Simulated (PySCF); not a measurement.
A GIAO shielding run with PySCF 2.14 (density fitting, non-relativistic, gas phase) on 1,1-difluorotetramethylcyclopropane, C$_{7}$H$_{12}$F$_{2}$:

```
{"job": {"kind": "nmr", "xc": "PBE0", "basis": "pcSseg-1"}, "charge": 0, "multiplicity": 1}
C     -1.592426     1.186267    -0.130742
C     -0.768620    -0.081258    -0.027830
C     -1.309630    -1.196087    -0.899952
C      0.743168     0.020220     0.213743
C      1.385309     1.386786     0.344062
C      1.667870    -0.995586    -0.426449
C     -0.178621    -0.440775     1.301477
F     -0.159384    -1.727857     1.720528
F     -0.404246     0.335889     2.386989
H     -1.446533     1.646217    -1.106034
H     -1.329086     1.904699     0.638786
H     -2.647899     0.946822    -0.017469
H     -1.135874    -0.964970    -1.948983
H     -2.381684    -1.297250    -0.742279
H     -0.847967    -2.151079    -0.670693
H      2.375481     1.286448     0.784521
H      1.490924     1.841999    -0.638784
H      0.804180     2.049448     0.977458
H      1.286467    -2.007261    -0.332070
H      1.796685    -0.766312    -1.482482
H      2.642965    -0.959418     0.055730
```

Hardware: 1 thread of an Arm Neoverse V1, shared host. The job also computes population analyses, field gradients, ring-centre shieldings.

Q: How large is the calculation?

A: 72 electrons, 213 basis functions and 1099 auxiliary functions.

Q: How long does it take?

A: 39 s of wall time, with 13 SCF cycles and 4 response iterations. Times on a shared host scatter by some tens of per cent.
